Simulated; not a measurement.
F III, configuration [He] 2s2 2p1 3d2 (not the ground configuration).

Calculated with a radial shooting solver on a logarithmic mesh with Libxc functionals: scalar-relativistic Kohn-Sham, PBE, spin-polarised, spherical densities, point nucleus; open shells are filled with parallel spins first.

Energy parts (hartree):
part                      energy
total                  -93.90383
kinetic                 93.93489
electron-nucleus      -209.84351
Hartree                 30.14251
exchange-correlation    -8.13773

Orbitals (lengths in bohr, moments of r in powers of bohr; <r^-3> diverges for s and p1/2):
| orbital | occ. | eigenvalue (hartree) | <1/r> | <r^-3> | <r> |
|---|---|---|---|---|---|
| 1s up | 1 | -27.69702 | 8.643 | - | 0.1759 |
| 1s down | 1 | -27.64727 | 8.653 | - | 0.1756 |
| 2s up | 1 | -3.48178 | 1.731 | - | 0.8452 |
| 2s down | 1 | -3.33531 | 1.720 | - | 0.8496 |
| 2p up | 1 | -2.84133 | 1.649 | 13.51 | 0.7813 |
| 2p down | 0 | -2.69152 | 1.641 | 13.44 | 0.7865 |
| 3s up | 0 | -0.87264 | 0.5686 | - | 2.452 |
| 3p up | 0 | -0.71729 | 0.5253 | 1.966 | 2.584 |
| 3d up | 2 | -0.52277 | 0.4604 | 0.2069 | 2.625 |

The highest occupied level is 3d up at -14.225 eV. The configuration is held as typed, so some empty levels lie below it. Spin moment in Bohr magnetons: 3. Summed over all electrons, <r^2> = 18.69 bohr^2, which gives a Langevin (diamagnetic) susceptibility term of -14.8 x 10^-6 cm^3/mol.

Run time: the run behind this needed 0.07 s of wall time on one thread (processor not recorded).
